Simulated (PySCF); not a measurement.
All of these have the formula C3H4F3NSi. Method used: PySCF, TDDFT B3LYP/def2-SVPD, vertical, gas phase, core orbitals frozen in the response. Geometries: GFN2-xTB; one conformer of each isolated species. Triplets are in the Tamm–Dancoff approximation.

A. `[H]/N=C\C=C/[Si](F)(F)F`
B. `C[C@@H](C#N)[Si](F)(F)F`
C. `N#C[Si@@H](CF)C(F)F`

Lowest singlet levels (six at most, fewer where fewer were computed) with oscillator strengths:

1. 6.63 eV (f 0.030); 6.71 eV (f 0.032); 7.01 eV (f 0.030); 7.36 eV (f 0.026); 7.39 eV (f 0.003); 7.59 eV (f 0.029); T1 5.80 eV
2. 7.60 eV (f 0.003); 7.86 eV (f 0.006); 7.88 eV (f 0.014); 8.16 eV (f 0.003); 8.38 eV (f 0.023); 8.80 eV (f 0.007); T1 6.41 eV
3. 3.92 eV (f 0.002); 5.91 eV (f 0.533); 6.43 eV (f 0.003); 6.61 eV (f 0.001); 7.22 eV (f 0.009); 7.28 eV (f 0.007); T1 3.28 eV

Task: Which spectrum belongs to which structure?

Result: 1 = C, 2 = B, 3 = A.
- A: S1 at 3.92 eV, HOMO→LUMO (99%); Löwdin shares by element: HOMO nitrogen 63%, carbon 21% or more, hydrogen 8% or more; LUMO carbon 62%, nitrogen 20% (atoms not listed hold the other 17%); HOMO -7.97 and LUMO -2.80 eV.
- B: S1 at 7.60 eV, HOMO→LUMO (47%), HOMO→LUMO+2 (19%), HOMO-1→LUMO+1 (13%); Löwdin shares by element: HOMO carbon 41% or more, nitrogen 38%, silicon 7%; LUMO carbon 36%, silicon 23% (atoms not listed hold the other 41%); HOMO -9.47 and LUMO -0.66 eV.
- C: S1 at 6.63 eV, HOMO→LUMO (58%), HOMO→LUMO+1 (31%); Löwdin shares by element: HOMO fluorine 29% or more, carbon 17% or more, silicon 15% (atoms not listed hold the other 39%); LUMO carbon 33% or more, nitrogen 23%, silicon 23% (atoms not listed hold the other 21%); HOMO -9.00 and LUMO -1.48 eV.

Timing: 3 timed runs behind this (TDDFT B3LYP/def2-SVPD; inputs of 12 atoms) took 76 s to 1.7 min of wall time each, on one thread of Arm Neoverse N1 or Intel Xeon at 2.5 GHz. The hosts were shared with other jobs, which can slow a run.
